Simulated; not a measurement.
Born–Oppenheimer molecular dynamics of CH$_{4}$BF$_{3}$O (10 atoms, charge 0, multiplicity 1). It starts from a rough guess of a transition structure, not a stationary point.

Computed with UKS B3LYP-D4/STO-3G.

```json
{
 "ensemble": "NVE (velocity Verlet)",
 "time step": "0.5 fs",
 "steps asked": "150",
 "starting velocities drawn for": "100 K",
 "seed": "324927"
}
```

First frame:

```xyz
10
Properties=species:S:1:pos:R:3
B -0.079 -1.360 0.031
F 0.906 -1.195 -1.319
F -0.996 -2.252 -0.206
F 0.658 -1.381 1.106
H 0.294 -0.156 -1.298
O -0.562 0.248 -0.446
C -0.129 1.313 0.377
H -0.763 1.359 1.263
H -0.239 2.234 -0.196
H 0.910 1.190 0.689
```

Problem. What does the run give?

Solution. All steps were run.

| Item | Value |
| --- | --- |
| steps done | 150 |
| time covered | 75 fs |
| mean temperature over the second half | 360 K |
| spread of the potential energy over the second half | 9.0 meV per atom |
| mean potential energy of the second half above the start | -26.9 meV per atom |

The conserved energy stayed within 0.19 meV per atom of its start (net change -0.051 meV per atom), so the integration is sound. The system heated up, since it started high on the potential surface and ran downhill. A run of 0.075 ps of so small a system gives no equilibrium averages. The orbitals stay closed-shell, which can raise the energy where a bond breaks towards radicals; this wasn't checked here. Limits of this set-up: minimal basis.

Problem. What happens to the structure?

Solution. The step under study would form B1–O6, F2–H5 and break B1–F2, H5–O6. These pairs go: B1–O6 1.75 → 2.15 Å, F2–H5 1.21 → 2.58 Å, B1–F2 1.68 → 1.37 Å, H5–O6 1.27 → 1.06 Å. In the last frame they stand as before the step (other bonds may differ from the relaxed reactants and products). It ends as BF3 + CH4O. Pairs count as bonded within 1.25 times the sum of covalent radii (0.12 Å more for H–H). This is one draw of velocities; another would differ in detail.

Problem. How do temperature and energy run in time?

Solution. 
```tsv
time (fs)	T (K)	potential energy less start (eV)	conserved less start (meV/atom)
0.0	100	0.000	0.00
6.0	411	-0.322	-0.11
12.0	336	-0.246	-0.11
18.0	305	-0.213	-0.12
24.0	386	-0.297	-0.13
30.0	297	-0.205	-0.05
36.0	502	-0.416	-0.08
42.0	276	-0.183	-0.04
48.0	365	-0.275	-0.08
54.0	494	-0.410	-0.18
60.0	257	-0.163	-0.04
66.0	444	-0.356	-0.06
72.0	281	-0.188	-0.06
```

The run took 8 min on 1 thread of Arm Neoverse V1, on a shared host, peak memory 0.13 GiB.
